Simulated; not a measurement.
Input (PBE0/def2-QZVPP): A basis named .json is the Basis Set Exchange file of that set.

Input:
```yaml
crystal:
  periodic: [false, false, false]
  atoms:
    - {symbol: Cs, position_ang: [-0.00000000, -0.00000000, -1.77065809]}
    - {symbol: I, position_ang: [0.00000000, 0.00000000, 1.83747538]}
basis:
  gaussian:
    orbitals: def2-QZVPP.json
hamiltonian:
  xc: {name: PBE0}
total_charge: -1
magnetization: {spin_polarized: true, initial_magnetization: 1}
```

Output:

```
WARN dft: RAYON_NUM_THREADS=1 ignored (pool sized by the plan → 1); use --threads N
Functional definition: PBE0
integrals: 0.05 GiB planned
781 factors; their error is unknown
mean field: 0.65 GiB planned
mean field evaluation 1: about -8651.4639 eV, gradient 1.5e1 eV
mean field evaluation 2: about -8651.7088 eV, gradient 1.7e1 eV
mean field evaluation 4: about -8652.8908 eV, gradient 4.3e-1 eV
mean field evaluation 8: about -8652.9394 eV, gradient 2.4e-2 eV
mean field evaluation 16: about -8652.9394 eV, gradient 3.3e-5 eV
mean field evaluation 32: about -8652.9394 eV, gradient 1.2e-5 eV
mean field -8652.93941663 eV, -317.9896583880 hartree, gradient 3.3e-5 eV, S^2 0.750074; 8 other end points of the search recorded, 0 dependent functions left out
reference -8652.93945161 eV, -317.9896596735 hartree; 18, 17 occupied and 126, 127 virtual orbitals, 781 factors
Total energy: -8652.93945161 eV, -317.9896596735 hartree
```
